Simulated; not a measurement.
Values are calculated unless marked as measured or tabulated.
Species: Rb2+. Configuration: [Ar] 3d10 4s2 4p5. Level of theory: scalar-relativistic Kohn-Sham, r2SCAN, spin-polarised, spherical densities, finite nucleus; open shells are filled with parallel spins first (spin-orbit coupling, left out, can overturn this in heavy ions); meta-GGA in the generalised Kohn-Sham scheme; Fermi nuclear charge, rms radius 4.2036 fm (a radial shooting solver on a logarithmic mesh with Libxc functionals).

Local quantities along the radius. ELF = 1/(1 + alpha^2) is the electron localisation function; alpha = (tau - tau_W)/tau_unif compares the Pauli kinetic energy density with that of the uniform gas (summed over spins); -r V(r) is the screened charge that the Kohn-Sham potential of spin up presents (atomic units); r v_xc is r times the local exchange-correlation potential of spin up (hartree bohr, multiplicative part alone); s = |grad rho|/(2 (3 pi^2)^(1/3) rho^(4/3)) is the reduced gradient. tau is taken from the large components.

r (bohr)    ELF    alpha  -r V(r)    r v_xc       s
0.002732  1.000  0.02102    36.61   -0.1379  0.5020
0.003615  0.999  0.02249    36.47   -0.1670  0.4827
0.004783  0.999  0.02497    36.29   -0.2037  0.4735
0.006328  0.999  0.02901    36.04   -0.2489  0.4739
0.008373  0.999  0.03567    35.72   -0.3033  0.4842
0.01108   0.998  0.04713    35.30   -0.3667  0.5057
0.01466   0.995  0.06828    34.76   -0.4379  0.5407
0.01924   0.988   0.1094    34.10   -0.5127  0.5906
0.02546   0.960   0.2033    33.24   -0.5955  0.6592
0.03368   0.843   0.4316    32.19   -0.6656  0.7311
0.04457   0.529   0.9432    30.74   -0.5784  0.7394
0.05897   0.305    1.511    29.14   -0.6162  0.5621
0.07802   0.402    1.220    27.31   -0.7306  0.3259
0.1032    0.681   0.6851    25.27   -0.9676  0.3063
0.1366    0.784   0.5248    22.82    -1.050  0.4401
0.1807    0.605   0.8075    20.11    -1.023  0.6004
0.2372    0.272    1.635    17.27   -0.9272  0.5073
0.3139    0.421    1.173    14.46    -1.131  0.2118
0.4153    0.739   0.5950    11.72    -1.401  0.2995
0.5495    0.757   0.5667    9.147    -1.376  0.5398
0.7271    0.459    1.086    6.926    -1.025  0.8295
0.962     0.195    2.034    5.419   -0.9295  0.6847
1.273     0.604   0.8100    4.432    -1.098  0.4610
1.684     0.837   0.4416    3.657    -1.134  0.7601
2.228     0.728   0.6114    3.126   -0.9942   1.431
2.925     0.318    1.464    2.256   -0.2367   3.029
3.87      0.026    6.172    2.135   -0.1338   8.180
5.121     0.000    48.37    2.072  -0.07191   30.15

On this mesh the ELF has minima near r = 0.059, 0.24, 0.96 bohr, which separate the shells, and maxima near 0.14 (0.78), 0.48 (0.78), 1.7 (0.84).

Cost: the calculation behind this needed 0.23 s on one thread (processor not recorded).
